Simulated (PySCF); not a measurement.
# At²⁺: ionisation energy

At²⁺ [Xe] 4f14 5d10 6s2 6p3 (4S) → At³⁺ [Xe] 4f14 5d10 6s2 6p2 (3P), as a difference of total energies. All numbers are calculated (PySCF 2.14, scalar relativity by spin-free X2C-1e, in ANO-RCC-VTZP). Correlated levels: valence: [Xe] 4f14 5d10 frozen; valence and next inner shell: [Kr] 4d10 4f14 frozen. The calculations carry no spin-orbit coupling.

| method | ionisation energy (eV) |
| --- | --- |
| UHF | 28.266 |
| LDA | 28.890 |
| PBE | 28.646 |
| PBE0 | 28.770 |
| r2SCAN | 28.894 |
| MP2 (valence) | 28.647 |
| SCS-MP2 (valence) | 28.539 |
| MP2 (valence and next inner shell) | 28.941 |
| SCS-MP2 (valence and next inner shell) | 28.750 |

**Question.** How much does correlation contribute at MP2 (valence and next inner shell)?

**Answer.** 28.941 − (28.266) = 0.675 eV, measured against UHF.

Spin-orbit coupling is strong in these open shells (close to jj coupling). The scalar numbers leave it out and a first-order estimate fails, so it can dominate the gap to the real levels.

Errors of the correlated levels include the incompleteness of this basis and the frozen core.

For comparison: 26.58 ± 0.05 eV (semi-empirical (NIST evaluation); NIST Atomic Spectra Database, ionization energies).
